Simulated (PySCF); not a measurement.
The complex [Ni(NCH)6]2+ (charge +2) contains Ni(II), shell d8. The structure is a PBE0-D3(BJ)/def2-SVP, IEF-PCM water geometry optimised for multiplicity 3; coordination octahedral, point group C2, metal–donor distances 2.06 Å.

```
19

Ni    0.0000    0.0000    0.0000
N     0.0006    2.0642    0.0011
C     0.0112    3.2116    0.0083
H     0.0212    4.2985    0.0159
N     0.0005   -2.0634    0.0022
C    -0.0038   -3.2107    0.0097
H    -0.0087   -4.2978    0.0179
N     0.0010   -0.0021    2.0628
C     0.0063   -0.0217    3.2100
H     0.0114   -0.0414    4.2967
N     0.0021   -0.0010   -2.0628
C     0.0217   -0.0063   -3.2100
H     0.0414   -0.0114   -4.2967
N     2.0634   -0.0005   -0.0022
C     3.2107    0.0038   -0.0097
H     4.2978    0.0087   -0.0179
N    -2.0642   -0.0006   -0.0011
C    -3.2116   -0.0112   -0.0083
H    -4.2985   -0.0212   -0.0159
```

Method (PySCF 2.14, density fitting): CASSCF(8,5) with orbitals averaged over all microstates of the shell, strongly contracted NEVPT2 on the averaged canonical orbitals; basis x2c-TZVPall on the metal, x2c-SVPall elsewhere; spin-free X2C; IEF-PCM water; spin-orbit coupling by state interaction with the mean-field operator over all roots.

Problem. Which term lies lowest, and with what spin?

Solution. 3B (from 3A2g) (S = 1, orbital degeneracy 1), with 6.0 electrons in the lower (t2g-type) set and 2.0 in the upper (eg-type) set, by NEVPT2.

Problem. List the excited states of the same spin.

Solution. By NEVPT2, the lowest six: 3A (from 3T2g) at 11517 cm⁻¹ (868 nm); 3A (from 3T2g) at 11534 cm⁻¹ (867 nm); 3B (from 3T2g) at 11538 cm⁻¹ (867 nm); 3A (from 3T1g) at 19102 cm⁻¹ (523 nm); 3B (from 3T1g) at 19119 cm⁻¹ (523 nm); 3B (from 3T1g) at 19121 cm⁻¹ (523 nm). The strongest, at 11534 cm⁻¹, has f = 1.1e-08.

Problem. Which is the lowest state of another spin?

Solution. 1B (from 1Eg) at 16741 cm⁻¹ by NEVPT2; CASSCF alone puts it at 18776 cm⁻¹ above the same ground state.

Problem. Give the fitted ligand-field and repulsion parameters.

Solution. At CASSCF level (the NEVPT2 levels don't fit a ligand-field model well): orbital energies 0, 4, 9, 8599, 8619 cm⁻¹; 10Dq = 8605 cm⁻¹ (difference of the means of the two sets); B = 1264 cm⁻¹; C = 4677 cm⁻¹; B over its free-ion value at the same level 0.958; rms of the fit 89 cm⁻¹; ζ = 649 cm⁻¹ (free ion 660).

Problem. What are the magnetic parameters?

Solution. The ground multiplet follows a spin Hamiltonian with S = 1, g = 2.201, 2.201, 2.202, D = 0.07 cm⁻¹, E/|D| = 0.19 (spin-orbit part alone); the lowest levels hold 99 % of the spin-free ground state. μeff is 3.17 μB at 300 K and 3.12 μB at 10 K; the spin-only value is 2.83 μB.

NEVPT2 lifts 3A (from 3T2g) from 8798 to 11534 cm⁻¹; on the d shell alone it tends to overshoot states that fill the eg-type orbitals.

The job took 39 s on one thread of Intel Xeon Platinum 8488C (shared host), with 246 basis functions and a peak of 1.1 GiB, launched as `OMP_NUM_THREADS=1 python lf_run.py task.json out`.
